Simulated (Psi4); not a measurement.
iron atom (Fe), quintet.

The Psi4 input:
```
memory 2 GB

molecule mol {
0 5
Fe    0.000000    0.000000    0.000000
}

set {
  basis def2-svp
  reference uks
}

energy('b3lyp')
print_variables()
```

Question: What total energy does Psi4 with B3LYP/def2-SVP give?

Answer: -1263.5178 Eh

Question: What number of basis functions does B3LYP/def2-SVP give?

Answer: 31

These values belong to the state on which the SCF converged, which isn't shown to be the lowest.
